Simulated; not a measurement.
Results of a calculation; reference values are marked as such.
Ac14+, configuration [Kr] 4d10 4f14 5s1 5p6 5d8 (not the ground configuration).

Level of theory: non-relativistic Kohn-Sham, PBE, spin-polarised, spherical densities, point nucleus; open shells are filled with parallel spins first (spin-orbit coupling, left out, can overturn this in heavy ions); relativity is left out, which matters for an element this heavy (a radial shooting solver on a logarithmic mesh with Libxc functionals).

Energy parts (Ry):
part                        energy
total                  -47328.7131
kinetic                 47319.7403
electron-nucleus      -111010.3068
Hartree                 17169.5279
exchange-correlation     -807.6744

Orbitals (lengths in bohr, moments of r in powers of bohr; r(90%) holds 90 % of the orbital's charge):
\begin{tabular}{lrrrrr}
orbital & occ. & eigenvalue (Ry) & <1/r> & r(90%) & <r^2> \\ \hline
1s up & 1 & -6908.175 & 88.44 & 0.0302 & 0.0003858 \\
1s down & 1 & -6908.157 & 88.44 & 0.0302 & 0.0003858 \\
2s up & 1 & -1203.330 & 20.94 & 0.109 & 0.005941 \\
2s down & 1 & -1203.283 & 20.94 & 0.109 & 0.005941 \\
2p up & 3 & -1163.323 & 20.98 & 0.0969 & 0.004366 \\
2p down & 3 & -1163.284 & 20.98 & 0.0968 & 0.004366 \\
3s up & 1 & -312.0728 & 8.217 & 0.259 & 0.03600 \\
3s down & 1 & -312.0452 & 8.217 & 0.259 & 0.03600 \\
3p up & 3 & -292.6692 & 8.180 & 0.251 & 0.03290 \\
3p down & 3 & -292.6415 & 8.180 & 0.251 & 0.03290 \\
3d up & 5 & -256.4421 & 8.126 & 0.226 & 0.02498 \\
3d down & 5 & -256.4065 & 8.126 & 0.226 & 0.02498 \\
4s up & 1 & -89.47840 & 3.696 & 0.543 & 0.1637 \\
4s down & 1 & -89.43373 & 3.696 & 0.543 & 0.1636 \\
4p up & 3 & -80.64515 & 3.618 & 0.549 & 0.1650 \\
4p down & 3 & -80.59734 & 3.618 & 0.549 & 0.1649 \\
4d up & 5 & -64.22349 & 3.462 & 0.560 & 0.1654 \\
4d down & 5 & -64.16843 & 3.463 & 0.560 & 0.1652 \\
4f up & 7 & -41.60224 & 3.212 & 0.573 & 0.1600 \\
4f down & 7 & -41.54311 & 3.214 & 0.572 & 0.1595 \\
5s up & 1 & -31.66017 & 1.729 & 1.09 & 0.6792 \\
5s down & 0 & -31.39611 & 1.730 & 1.10 & 0.6796 \\
5p up & 3 & -28.23999 & 1.651 & 1.14 & 0.7348 \\
5p down & 3 & -27.97701 & 1.650 & 1.15 & 0.7361 \\
5d up & 5 & -22.22081 & 1.485 & 1.26 & 0.8799 \\
5d down & 3 & -21.96785 & 1.482 & 1.27 & 0.8846 \\
\end{tabular}

The highest occupied level is 5d down at -298.89 eV. The configuration is held as typed, so some empty levels lie below it. Spin moment in Bohr magnetons: 3. The density falls to 0.001 e/bohr^3 at r = 2.07 bohr. The spin density at the nucleus is 389.8 e/bohr^3 (1s 0.7, 2s -0.2, 3s -0.3, 4s 0.3, 5s 389.3). Virial ratio -V/T = 2.00019. The electron density at the nucleus is 5.078e+05 e/bohr^3.

Time and hardware: the calculation behind this took 0.29 s of wall time on one thread (processor not recorded).
